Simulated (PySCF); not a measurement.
# Magnetisability: `CO[C@@H]1C[C@@H](C)[C@@H]1C`, C7H14O

Cartesian coordinates in Å; atom numbers follow the order of the lines, from 1:
```xyz
22

C     2.793   -0.861   -0.620
O     1.473   -1.200   -0.285
C     0.552   -0.176   -0.555
C     0.507    1.010    0.432
C    -1.012    0.807    0.590
C    -1.860    1.874   -0.079
C    -0.910   -0.521   -0.195
C    -1.073   -1.771    0.651
H     2.889   -0.659   -1.696
H     3.138    0.020   -0.068
H     3.411   -1.717   -0.357
H     0.663    0.156   -1.599
H     0.815    1.975    0.034
H     1.063    0.797    1.343
H    -1.337    0.676    1.624
H    -2.909    1.585   -0.069
H    -1.550    2.016   -1.113
H    -1.760    2.823    0.444
H    -1.571   -0.576   -1.062
H    -2.101   -1.855    0.997
H    -0.411   -1.732    1.512
H    -0.820   -2.653    0.069
```

Method: GIAO revPBE/STO-3G magnetisability, rotational g tensor and spin-rotation constants, non-relativistic, gas phase in PySCF 2.14.0. Geometry: GFN2-xTB.

(1) What are the magnetisability and the molar susceptibility?

(2) Split it along the inertial axes a, b, c into diamagnetic and paramagnetic parts about the centre of mass, with the quadrupole moment.

(3) And the rotational g tensor?

Answers

(1) Isotropic -1453 × 10⁻³⁰ J/T², or -87.5 × 10⁻⁶ cm³/mol; principal values -1515, -1480, -1363 × 10⁻³⁰ J/T², anisotropy 137 × 10⁻³⁰ J/T² (root of half the summed squared differences of the principal values). The susceptibility is in cgs units.

(2) 
```csv
axis,χ (10⁻⁶ cm³/mol),diamagnetic (10⁻⁶ cm³/mol),paramagnetic (10⁻⁶ cm³/mol),summed x² of all electrons (Å²),quadrupole Θ (D Å)
a,-90.5,-504.5,414.0,202.6,+0.64
b,-88.7,-988.4,899.7,88.6,-0.79
c,-83.2,-1235.3,1152.1,30.4,+0.15
```
Anisotropies 2χaa − χbb − χcc = -9.2 and 2χbb − χaa − χcc = -3.5 × 10⁻⁶ cm³/mol. Θ is traceless in Buckingham's convention.

(3) 
```
axis  rotational constant (GHz)        g  nuclear part  electronic part
   a                     3.3349  +0.0098        0.6584          -0.6486
   b                     1.4379  +0.0036        0.6113          -0.6078
   c                     1.1267  -0.0004        0.6094          -0.6098
```
Asymmetric top; isotopes 12C, 1H, 16O; no vibrational averaging.

Run time: the PySCF run behind this (22 atoms in its input) took 10 s on one thread of Arm Neoverse V2, with a peak memory of 0.5 GiB. The host was shared with other jobs, which can slow a run.
